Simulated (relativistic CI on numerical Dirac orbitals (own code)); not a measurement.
Radial Dirac CI calculation of Rh XXV: levels, rates and radial parameters.

Command:

```sh
python run_levels.py task.json out
```

Input:

```
atom Rh  Z=45  charge=24  electrons=21
nucleus A=103  rms_radius_fm=4.4945
hamiltonian dirac-coulomb  breit=on  qed=on  c_scale=1
orbitals kli  potential=per-configuration
slater_scale 1
correlation none
mixing on
configurations
  [Ar] 3d3
  [Ne] 3s2 3p5 3d4
  [Ne] 3s2 3p4 3d5
  [Ne] 3s 3p6 3d4
  [Ne] 3p6 3d5
  [Ne] 3s 3p5 3d5
  [Ar] 3d2 4s
  [Ar] 3d2 4p
  [Ar] 3d2 4d
  [Ne] 3s2 3p4 3d4 4s
  [Ne] 3s2 3p4 3d4 4p
  [Ar] 3d2 4f
  [Ne] 3s2 3p5 3d3 4s
  [Ne] 3s2 3p4 3d4 4d
  [Ne] 3s2 3p5 3d3 4p
  [Ne] 3s 3p5 3d4 4s
  [Ar] 3d 4s2
  [Ne] 3s 3p5 3d4 4p
  [Ne] 3s2 3p5 3d3 4d
  [Ar] 3d 4s 4p
  [Ne] 3s 3p6 3d3 4s
  [Ne] 3s 3p5 3d4 4d
  [Ne] 3p6 3d4 4s
  [Ar] 3d2 5s
  [Ar] 3d 4p2
  [Ar] 3d2 5p
  [Ar] 3d 4s 4d
  [Ne] 3s 3p6 3d3 4p
  [Ne] 3s2 3p5 3d3 4f
  [Ne] 3p6 3d4 4p
  [Ar] 3d2 5d
  [Ar] 3d 4p 4d
  [Ne] 3s2 3p5 3d2 4s2
  [Ar] 3d2 5f
  [Ne] 3p6 3d4 4d
  [Ar] 3d2 5g
  [Ne] 3s 3p6 3d3 4d
  [Ne] 3s2 3p5 3d2 4s 4p
  [Ar] 3d 4d2
  [Ne] 3s2 3p5 3d2 4p2
end
```

Hardware: one thread of Intel Xeon 6975P-C, on a shared host. Rates were computed among at most 60 levels.

(1) How large is the problem, and how long does it take?

Answers

(1) 20265 determinants at the lowest M give 20265 levels; 302 SCF iterations in all; about 55 s of CPU and 1.6 GiB at the peak.
